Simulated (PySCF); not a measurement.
# Pa⁶³⁺: ionisation energy

Pa⁶³⁺ [Ar] 3d10 (1S) → Pa⁶⁴⁺ [Ar] 3d9 (2D), as a difference of total energies. Calculation: PySCF 2.14, in an uncontracted even-tempered set (17 s from 18 bohr⁻², ratio 2.5; 13 p from 24 bohr⁻², ratio 2.5; 7 d from 24 bohr⁻², ratio 2.5; 4 f from 98 bohr⁻², ratio 2.7; 3 g from 150 bohr⁻², ratio 2.7); the spin-free X2C one-electron Hamiltonian (Gaussian nucleus). Correlated levels: outer shells: [Ne] frozen; virtual orbitals above 40 to 60 times the deepest correlated orbital energy dropped. The calculations carry no spin-orbit coupling.

```
                method  ionisation energy (eV)
                   UHF                  7258.7
                   LDA                  7253.9
                   PBE                  7253.2
                  PBE0                  7255.2
                r2SCAN                  7256.1
               r2SCANh                  7256.6
                  PW91                  7253.8
    MP2 (outer shells)                  7260.4
SCS-MP2 (outer shells)                  7260.1
```

A first-order spin-orbit estimate (lowest level to lowest level, LS coupling) adds -71.497 eV.

Breit and QED terms and the two-electron picture change are absent.

For comparison: 7181 ± 19 eV (theoretical estimate listed by NIST; NIST Atomic Spectra Database, ionization energies).
